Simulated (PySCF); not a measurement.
Telling isomers of C4H11NOSi2 apart by NMR

One computed conformer, no solvent, relativity neglected, fast rotation and ring inversion assumed for equivalent nuclei. Shielding tensors at PBE0/pcSseg-1 (GIAO); GFN2-xTB geometry; PySCF 2.14.

Scale: 1H and 13C vs TMS (reference shieldings calculated alike). Where no couplings were computed, multiplicities follow the n + 1 count of equivalent neighbours, and m marks all less simple cases (inequivalent or close neighbours, rings, F or P nearby). Acid and N–H amide carbonyl carbons lie up to 10 ppm further downfield in solution (hydrogen bonding). Shifts are as computed. Against solution values, carbons near 30 ppm lie about +3 ppm off and those near 130 ppm about +5 ppm. Of 1309 compounds with measured shifts, 239 miss one by over three times the rms of a fit or turn the order of signals round; such compounds aren't used in these exercises. OH and NH positions are gas-phase values without hydrogen bonding to other molecules.

(1) Tabulate the signals of `O=C(C/C=C\[SiH3])N[SiH3]`, `CNC(=O)[SiH2]/C=C/[SiH3]`, `CC(=O)NC1[SiH2]C[SiH2]1` and their relative energies.

(2) What is the quickest way to tell CNC(=O)[SiH2]/C=C/[SiH3] from CC(=O)NC1[SiH2]C[SiH2]1?

(3) What is the quickest way to tell O=C(C/C=C\[SiH3])N[SiH3] from CNC(=O)[SiH2]/C=C/[SiH3]?

(4) What is the quickest way to tell O=C(C/C=C\[SiH3])N[SiH3] from CC(=O)NC1[SiH2]C[SiH2]1?

Results:

(1) 
```tsv
SMILES	carbon types	δC	δH	E rel. (kcal/mol)
O=C(C/C=C\[SiH3])N[SiH3]	1×C 2×CH 1×CH2	177.5, 160.4, 125.6, 47.6	7.12 (m, 1H), 6.00 (m, 1H), 5.07 (br s, 1H), 4.45 (s, 3H), 4.25 (d, 3H), 3.21 (d, 2H)	8.2
CNC(=O)[SiH2]/C=C/[SiH3]	1×C 2×CH 1×CH3	181.1, 159.5, 147.8, 23.9	7.97 (m, 1H), 6.97 (m, 1H), 5.22 (br s, 1H), 4.37 (d, 2H), 4.18 (d, 3H), 3.17 (s, 3H)	22.0
CC(=O)NC1[SiH2]C[SiH2]1	1×C 1×CH 1×CH2 1×CH3	174.0, 36.1, 24.0, 0.3	5.40 (br, 1H), 4.98 (m, 2H), 4.69 (m, 2H), 3.01 (m, 1H), 1.88 (s, 3H), 0.38 (m, 1H), 0.23 (m, 1H)	0.0
```

Energies are electronic energies at PBE0/pcSseg-1 on these geometries, without zero-point or thermal terms, each for the one conformer computed, which needn't be the lowest.

(2) Both give the same number of carbon signals, but DEPT or the intensities differ. The first has an alkene CH at 159.5 ppm, the second an sp3 CH bonded to N and 2 Si at 36.1 ppm. Their most deshielded carbons lie at 181.1 and 174.0 ppm. In the proton spectra the most deshielded non-exchanging signals are 7.97 (m, 1H) and 4.98 (m, 2H).

(3) Both give the same number of carbon signals, but DEPT or the intensities differ. The first has an sp3 CH2 α to a carbonyl at 47.6 ppm, the second a methyl carbon bonded to N (CH3) at 23.9 ppm. Their most deshielded carbons lie at 177.5 and 181.1 ppm. In the proton spectra the most deshielded non-exchanging signals are 7.12 (m, 1H) and 7.97 (m, 1H).

(4) Both give the same number of carbon signals, but DEPT or the intensities differ. The first has an alkene CH at 160.4 ppm, the second an sp3 CH bonded to N and 2 Si at 36.1 ppm. Their most deshielded carbons lie at 177.5 and 174.0 ppm. In the proton spectra the most deshielded non-exchanging signals are 7.12 (m, 1H) and 4.98 (m, 2H).

Timing: 3 timed runs behind this (PBE0/pcSseg-1 NMR shielding; inputs of 19 atoms) took 44 to 89 s of wall time each, on one thread of Arm Neoverse N1 or Arm Neoverse V1. The hosts were shared with other jobs.
